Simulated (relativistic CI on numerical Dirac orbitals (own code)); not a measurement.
**Radial parameters of Cm²⁴⁺**

Computed by Dirac-Coulomb-Breit CI, KLI orbitals optimised for each configuration, model QED, unscaled Slater integrals (own radial code, finite nucleus).

Slater integrals F^k, G^k are unscaled and averaged over j, outside the closed core [Kr] 4d10 4f14; ζ comes from projecting the Hamiltonian with its Breit term on Σ l·s of the shell.

- 5s2 5p6 5d4: F^2(5d,5d) = 146630, F^4(5d,5d) = 101420, ζ(5d) = 45334 cm⁻¹; <r>(5d) = 0.7138, <r^2>(5d) = 0.5721 (bohr units).
- 5s2 5p6 5d3 5f: F^2(5d,5d) = 146660, F^4(5d,5d) = 101440, ζ(5d) = 45532, F^2(5d,5f) = 135760, F^4(5d,5f) = 92619, G^1(5d,5f) = 168210, G^3(5d,5f) = 107790, G^5(5d,5f) = 78717, ζ(5f) = 6888.4 cm⁻¹; <r>(5d) = 0.7134, <r^2>(5d) = 0.5716, <r>(5f) = 0.7904, <r^2>(5f) = 0.7076 (bohr units).
- 5s2 5p5 5d5: ζ(5p) = 447650, F^2(5d,5d) = 146720, F^4(5d,5d) = 101480, F^2(5p,5d) = 151920, G^1(5p,5d) = 188240, G^3(5p,5d) = 120290, ζ(5d) = 45549 cm⁻¹; <r>(5p) = 0.6466, <r^2>(5p) = 0.4681, <r>(5d) = 0.7132, <r^2>(5d) = 0.5712 (bohr units).

Give the Racah parameters of the d shell in 5s2 5p6 5d4.

B = F²/49 − 5F⁴/441 = 1843 cm⁻¹ and C = 35F⁴/441 = 8049 cm⁻¹.

Averages of the first 10 configurations, taken without configuration mixing, which lowers the lowest level and can move excited configurations by several eV; other configurations of the list can lie among them:

| Configuration | Parity | States | Average energy above the lowest level (eV) |
| --- | --- | --- | --- |
| 5s2 5p6 5d4 | even | 210 | 36.0 |
| 5s2 5p6 5d3 5f | odd | 1680 | 183.2 |
| 5s2 5p5 5d5 | odd | 1512 | 189.5 |
| 5s2 5p6 5d3 6s | even | 240 | 182.1 |
| 5s2 5p6 5d3 5g | even | 2160 | 311.9 |
| 5s 5p6 5d5 | even | 504 | 325.2 |
| 5s2 5p6 5d3 6p | odd | 720 | 236.8 |
| 5s2 5p6 5d2 5f 6s | odd | 1260 | 330.6 |
| 5s 5p6 5d4 5f | odd | 5880 | 471.6 |
| 5s2 5p6 5d2 6s 6p | odd | 540 | 384.5 |

Timing: the run behind this took 3.8 s of wall time on one thread of Arm Neoverse N1. The host was shared with other jobs.
